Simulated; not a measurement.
Reactions of `OBC(F)S`.

Program: an electronic-structure code. Geometries: PBE0-D4/def2-TZVP. ΔE: electronic, gas phase. CCSD(T)/CBS adds triple-zeta CCSD(T) − MP2 to the extrapolated MP2 energy (def2 sets, frozen cores). This one scheme is used for every species. DFT in def2-TZVPP. def2 core potentials past Kr. For Te outer-core shells are correlated without core-valence functions, which leaves a few kJ/mol of doubt a bond. Each species was taken in one conformer, which may not be the lowest.

```
                                             reaction  PBE-D4 (kJ/mol)  CCSD/CBS(def2) (kJ/mol)  ωB97M-V (kJ/mol)  B2PLYP (kJ/mol)  CCSD(T)/CBS(def2) (kJ/mol)
                      `OBC(F)S` + NH₃ → `NBO` + `FCS`             -102                     -106              -105             -111                        -104
                    `OBC(F)S` + H₂S → `FC(S)S` + `BO`               70                       71                72               70                          70
                  `OBC(F)S` + `NCS` → `OBNCS` + `FCS`             -113                     -111              -112             -115                        -111
                      `OBC(F)S` + H₂S → `OBS` + `FCS`              -65                      -61               -59              -65                         -62
          `OBC(F)S` + `[SiH3]S` → `OBS[SiH3]` + `FCS`              -63                      -56               -55              -59                         -58
`OBC(F)S` + `[SiH3][TeH]` → `OB[TeH]` + `FC([SiH3])S`               33                       38                38               36                          35
             `OBC(F)S` + ethylene → `C=CC(F)S` + `BO`               31                       30                31               30                          29
                     `OBC(F)S` + HCl → `OBCl` + `FCS`              -86                      -87               -86              -92                         -86
                 `OBC(F)S` + H₂Te → `OB[TeH]` + `FCS`              -40                      -40               -32              -39                         -41
```

Largest T1 diagnostic: 0.014, for `BO`.

Wall-clock times of runs on species here (2 to 11 atoms): PBE-D4/def2-TZVPP single point (20 runs), 0.2 to 12 s each on 2 to 4 threads; PBE0-D4/def2-TZVPP single point (20 runs), 0.2 to 6.5 s each on 2 to 4 threads; B97M-V/def2-TZVPP single point (18 runs), 0.55 to 16 s each on 2 threads; PBE0-D4/def2-TZVP relaxation (20 runs), 0.6 to 80 s each on 2 to 4 threads; CCSD(T)/def2-TZVPP single point (20 runs), 0.25 s to 2.7 min each on 2 to 4 threads; PBE0-D4/def2-TZVP vibrational analysis (18 runs), 1.5 s to 2.6 min each on 2 threads. They ran on various AMD EPYC, Arm Neoverse and Intel Xeon processors (where recorded). Some hosts were shared, and the program was a development build.
